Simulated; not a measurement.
Problem. Charge is removed step by step from the 3p level of Zn+, starting from [Ar] 3d10 4s1. Calculated with a radial shooting solver on a logarithmic mesh with Libxc functionals: scalar-relativistic Kohn-Sham, BLYP, spin-unpolarised, spherical densities, point nucleus. At the starting occupation the eigenvalue is -92.956 eV. Estimate the energy to remove one whole electron from this level, the eigenvalue at the end, and how far E(n) bends from a straight line.

Solution. Delta-SCF 102.67 eV; final eigenvalue -113.00 eV; the deviation from the straight line is -2.508 eV at 0.5 electron removed, the largest on the grid computed. Slater's transition state (half an electron removed) gives 102.58 eV. Integrating minus the eigenvalue over the occupation (Janak's theorem) gives 102.71 eV. In this scalar-relativistic scheme the density is built from large components alone, so the theorem holds only approximately. The mean slope of the eigenvalue, de/dn, is 20.0 eV per electron.

Time and hardware: 5 timed runs behind this took 0.09 to 0.1 s of wall time each (median 0.09 s), on one thread (processor not recorded).
